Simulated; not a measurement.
The numbers below are computed, except where a source is named.
The mean radii <r> (bohr) of the occupied orbitals of an atom or ion are listed with their occupations. Code: a radial shooting solver on a logarithmic mesh with Libxc functionals. Model: scalar-relativistic Kohn-Sham, Slater X-alpha with alpha = 0.803, spin-unpolarised, spherical densities, finite nucleus; Fermi nuclear charge, rms radius of each element as measured or else 0.836 A^(1/3) + 0.57 fm.

orbital  occ.      <r>
1s          2  0.01529
2s          2  0.06427
2p          6  0.05876
3s          2   0.1657
3p          6   0.1682
3d         10   0.1525
4s          2   0.3626
4p          6   0.3874
4d         10   0.4048
4f         14   0.4147
5s          2   0.7845
5p          6   0.8891
5d         10    1.109
6s          2    1.895
6p          4    2.427

Name the element and its charge.

Answer. Z = 85, astatine, charge +1: At+ in [Hg] 6p4. The 1s radius gives Z: for a bare nucleus <r> = (2 gamma + 1)/(2Z) with gamma = sqrt(1 - (Z/c)^2), 0.01511 bohr for Z = 85, and screening makes it slightly larger (0.01529 here). The occupations add up to 84, and the charge is Z minus that.

Cost: the run behind this took 0.21 s on one thread (processor not recorded).
